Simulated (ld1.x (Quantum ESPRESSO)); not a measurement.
Building the TM potential for copper (Cu) (PBE, non-relativistic).

ld1.x (Quantum ESPRESSO) 7.5 was run on this input:

```
&input
   title='Cu', zed=29., rel=0, dft='PBE', iswitch=3,
   config='[Ar] 3d10 4s1 4p0',
   nld=3, rlderiv=3.30, eminld=-2.0, emaxld=5.0, deld=0.02
 /
 &inputp
   pseudotype=2, tm=.true., lloc=0,
   nlcc=.false.,
   file_pseudopw='Cu.UPF', file_wfcaegen='ae.wfc', file_wfcncgen='nc.wfc', file_beta='beta', file_chi='chi'
 /
3
4P  2  1   0.00   0.00  3.05  3.05  0.0
3D  3  2  10.00   0.00  1.45  1.45  0.0
4S  1  0   1.00   0.00  2.00  2.00  0.0
 &test
   configts(1)='3d10 4s1 4p0'
 /
```

Command:

```bash
ld1.x < Cu.in > Cu.out
```

The program printed (shortened: banner, matrices, multipoles, cross overlaps and the repeated all-electron block are left out):

```
Program LD1 v.7.5
     --------------------------- All-electron run ----------------------------

     Cu

     atomic number is 29.00
     dft =PBE   lsd =0 sic =0 latt =0  beta=0.20 tr2=1.0E-14
     Exchange-correlation= PBE
                           (   1   4   3   4   0   0   0)
     mesh =1199 r(mesh) = 100.25372 a.u. xmin = -7.00 dx = 0.01250
     1 Ry =  13.60569312 eV

     n l     nl                  e(Ry)          e(Ha)          e(eV)
     1 0     1S 1( 2.00)      -642.8542      -321.4271     -8746.4768
     2 0     2S 1( 2.00)       -76.4282       -38.2141     -1039.8588
     2 1     2P 1( 6.00)       -67.0028       -33.5014      -911.6197
     3 0     3S 1( 2.00)        -8.1545        -4.0772      -110.9476
     3 1     3P 1( 6.00)        -5.2260        -2.6130       -71.1032
     3 2     3D 1(10.00)        -0.3832        -0.1916        -5.2134
     4 0     4S 1( 1.00)        -0.3262        -0.1631        -4.4383
     4 1     4P 1( 0.00)        -0.0519        -0.0259        -0.7057

     final scf error:  3.6E-15 reached in  24 iterations

     Etot =   -3280.584003 Ry,   -1640.292001 Ha,  -44634.619206 eV

     Ekin =    3278.192402 Ry,    1639.096201 Ha,   44602.079819 eV
     Encl =   -7853.210203 Ry,   -3926.605102 Ha, -106848.368056 eV
     Eh   =    1428.275753 Ry,     714.137877 Ha,   19432.681591 eV
     Exc  =    -133.841954 Ry,     -66.920977 Ha,   -1821.012559 eV

     normalization and overlap integrals

     s(1S/1S) =  1.000000  <r> =   0.0529  <r2> =    0.0038  r(max) =   0.0349
     s(2S/2S) =  1.000000  <r> =   0.2387  <r2> =    0.0671  r(max) =   0.2009
     s(2P/2P) =  1.000000  <r> =   0.2078  <r2> =    0.0529  r(max) =   0.1604
     s(3S/3S) =  1.000000  <r> =   0.7224  <r2> =    0.6036  r(max) =   0.6189
     s(3P/3P) =  1.000000  <r> =   0.7541  <r2> =    0.6733  r(max) =   0.6267
     s(3D/3D) =  1.000000  <r> =   1.0399  <r2> =    1.5494  r(max) =   0.6036
     s(4S/4S) =  1.000000  <r> =   2.9985  <r2> =   10.6546  r(max) =   2.3285
     s(4P/4P) =  1.000000  <r> =   5.2192  <r2> =   33.8907  r(max) =   3.6977

     ------------------------ End of All-electron run ------------------------

     --------------------- Generating NC pseudopotential ---------------------

      Generating local pot.: lloc=0, matching radius rcloc =   2.0000

      Wfc   4P  rcut= 3.027  Using Troullier-Martins method

      Wfc   3D  rcut= 1.466  Using Troullier-Martins method

     ------------------- End of pseudopotential generation -------------------

     Computing logarithmic derivative in   3.28371
     Computing logarithmic derivative in   3.28371
     Computing the partial wave expansion
       no projector for channel:   0
     R is outside the sphere for l=    1 j= 0.00
     R is outside the sphere for l=    2 j= 0.00

     ---------------------- Testing the pseudopotential ----------------------

     Cu

     atomic number is 29.00   valence charge is 11.00
     dft =PBE   lsd =0 sic =0 latt =0  beta=0.20 tr2=1.0E-14
     mesh =1199 r(mesh) = 100.25372 xmin = -7.00 dx = 0.01250

     n l     nl             e AE (Ry)        e PS (Ry)    De AE-PS (Ry)
     3 2     3D   1(10.00)       -0.38318       -0.38318       -0.00000
     1 0     4S   1( 1.00)       -0.32621       -0.32621        0.00000
     2 1     4P   1( 0.00)       -0.05187       -0.05187        0.00000

     eps = 9.9E-15  iter = 22

     Etot =   -3280.584003 Ry,   -1640.292001 Ha,  -44634.619206 eV
     Etotps =   -95.605611 Ry,     -47.802806 Ha,   -1300.780607 eV

     Ekin =     135.202075 Ry,      67.601037 Ha,    1839.517938 eV
     Encl =    -153.699595 Ry,     -76.849797 Ha,   -2091.189519 eV
     Ehrt =      96.019625 Ry,      48.009812 Ha,    1306.413550 eV
     Ecxc =     -15.472081 Ry,      -7.736041 Ha,    -210.508387 eV
     Epseu=    -157.655635 Ry,     -78.827818 Ha,   -2145.014189 eV

     ---------------------- End of pseudopotential test ----------------------
```

Generation and configuration tests took about 1.1 s on one core of a shared server CPU.

Transferability test of the new file with ld1.x, input:

```
&input
   title='Cu', zed=29., rel=0, dft='PBE', iswitch=2,
   config='[Ar] 3d10 4s1 4p0'
 /
 &test
   file_pseudo='Cu.UPF', nconf=8,
   configts(1)='3d10 4s1 4p0',
   configts(2)='3d10 4s0 4p0',
   configts(3)='3d9 4s0 4p0',
   configts(4)='3d8 4s0 4p0',
   configts(5)='3d9 4s1 4p1',
   configts(6)='3d9 4s1 4p0',
   configts(7)='3d10 4s0 4p1',
   configts(8)='3d7 4s0 4p0'
 /
```

```bash
ld1.x < Cu.test.in > Cu.test.out
```

Pseudopotential blocks of its output, shortened (energy terms left out; the distinct warnings before each block abridged to one line each):

```
     ---------------------- Testing the pseudopotential ----------------------

     n l     nl             e AE (Ry)        e PS (Ry)    De AE-PS (Ry)
     3 2     3D   1(10.00)       -0.38318       -0.38318       -0.00000
     1 0     4S   1( 1.00)       -0.32621       -0.32621        0.00000
     2 1     4P   1( 0.00)       -0.05187       -0.05187        0.00000

     eps = 8.7E-15  iter = 23

     Etot =   -3280.584001 Ry,   -1640.292001 Ha,  -44634.619187 eV
     Etotps =   -95.605611 Ry,     -47.802805 Ha,   -1300.780603 eV

     ---------------------- End of pseudopotential test ----------------------

          ---------------------- Testing the pseudopotential ----------------------

     n l     nl             e AE (Ry)        e PS (Ry)    De AE-PS (Ry)
     3 2     3D   1(10.00)       -1.01071       -1.00413       -0.00658  !
     1 0     4S   1( 0.00)       -0.85175       -0.85045       -0.00129
     2 1     4P   1( 0.00)       -0.47567       -0.47536       -0.00031

     eps = 4.6E-15  iter = 10

     Etot =   -3280.002516 Ry,   -1640.001258 Ha,  -44626.707681 eV
     Etotps =   -95.024454 Ry,     -47.512227 Ha,   -1292.873555 eV
     dEtot_ae =       0.581485 Ry
     dEtot_ps =       0.581157 Ry,   Delta E=       0.000328 Ry

     ---------------------- End of pseudopotential test ----------------------

          ---------------------- Testing the pseudopotential ----------------------

     n l     nl             e AE (Ry)        e PS (Ry)    De AE-PS (Ry)
     3 2     3D   1( 9.00)       -2.19304       -2.22613        0.03309  !
     1 0     4S   1( 0.00)       -1.61406       -1.60645       -0.00761  !
     2 1     4P   1( 0.00)       -1.12035       -1.11366       -0.00669  !

     eps = 7.4E-17  iter =  9

     Etot =   -3278.423407 Ry,   -1639.211704 Ha,  -44605.222810 eV
     Etotps =   -93.435548 Ry,     -46.717774 Ha,   -1271.255390 eV
     dEtot_ae =       2.160594 Ry
     dEtot_ps =       2.170063 Ry,   Delta E=      -0.009469 Ry

     ---------------------- End of pseudopotential test ----------------------

          ---------------------- Testing the pseudopotential ----------------------

     n l     nl             e AE (Ry)        e PS (Ry)    De AE-PS (Ry)
     3 2     3D   1( 8.00)       -3.61855       -3.72121        0.10266  !
     1 0     4S   1( 0.00)       -2.50280       -2.49847       -0.00433
     2 1     4P   1( 0.00)       -1.90577       -1.89358       -0.01220  !

     eps = 1.8E-16  iter =  9

     Etot =   -3275.535742 Ry,   -1637.767871 Ha,  -44565.934124 eV
     Etotps =   -90.481285 Ry,     -45.240642 Ha,   -1231.060595 eV
     dEtot_ae =       5.048259 Ry
     dEtot_ps =       5.124326 Ry,   Delta E=      -0.076067 Ry

     ---------------------- End of pseudopotential test ----------------------

          ---------------------- Testing the pseudopotential ----------------------

     n l     nl             e AE (Ry)        e PS (Ry)    De AE-PS (Ry)
     3 2     3D   1( 9.00)       -0.87491       -0.91342        0.03852  !
     1 0     4S   1( 1.00)       -0.51031       -0.50843       -0.00188
     2 1     4P   1( 1.00)       -0.15553       -0.15455       -0.00099

     eps = 8.0E-15  iter = 25

     Etot =   -3280.065825 Ry,   -1640.032912 Ha,  -44627.569033 eV
     Etotps =   -95.070777 Ry,     -47.535389 Ha,   -1293.503818 eV
     dEtot_ae =       0.518177 Ry
     dEtot_ps =       0.534834 Ry,   Delta E=      -0.016657 Ry

     ---------------------- End of pseudopotential test ----------------------

          ---------------------- Testing the pseudopotential ----------------------

     n l     nl             e AE (Ry)        e PS (Ry)    De AE-PS (Ry)
     3 2     3D   1( 9.00)       -1.40753       -1.44284        0.03531  !
     1 0     4S   1( 1.00)       -0.98024       -0.97670       -0.00355
     2 1     4P   1( 0.00)       -0.56322       -0.56020       -0.00303

     eps = 9.4E-15  iter = 27

     Etot =   -3279.715804 Ry,   -1639.857902 Ha,  -44622.806754 eV
     Etotps =   -94.722758 Ry,     -47.361379 Ha,   -1288.768777 eV
     dEtot_ae =       0.868198 Ry
     dEtot_ps =       0.882853 Ry,   Delta E=      -0.014655 Ry

     ---------------------- End of pseudopotential test ----------------------

          ---------------------- Testing the pseudopotential ----------------------

     n l     nl             e AE (Ry)        e PS (Ry)    De AE-PS (Ry)
     3 2     3D   1(10.00)       -0.53551       -0.53251       -0.00300
     1 0     4S   1( 0.00)       -0.42972       -0.42922       -0.00050
     2 1     4P   1( 1.00)       -0.12491       -0.12494        0.00003

     eps = 7.6E-16  iter = 11

     Etot =   -3280.294165 Ry,   -1640.147083 Ha,  -44630.675764 eV
     Etotps =   -95.315994 Ry,     -47.657997 Ha,   -1296.840163 eV
     dEtot_ae =       0.289836 Ry
     dEtot_ps =       0.289617 Ry,   Delta E=       0.000219 Ry

     ---------------------- End of pseudopotential test ----------------------

          Warning: n=3, l=2 expected 0 nodes, found 1
     ---------------------- Testing the pseudopotential ----------------------

     n l     nl             e AE (Ry)        e PS (Ry)    De AE-PS (Ry)
     3 2     3D   1( 7.00)       -5.24452       -5.41547        0.17095  !
     1 0     4S   1( 0.00)       -3.49698       -3.51076        0.01378  !
     2 1     4P   1( 0.00)       -2.80807       -2.78759       -0.02048  !

     eps = 7.3E-16  iter =  9

     Etot =   -3271.119644 Ry,   -1635.559822 Ha,  -44505.850050 eV
     Etotps =   -85.926896 Ry,     -42.963448 Ha,   -1169.094973 eV
     dEtot_ae =       9.464357 Ry
     dEtot_ps =       9.678715 Ry,   Delta E=      -0.214358 Ry

     ---------------------- End of pseudopotential test ----------------------
```
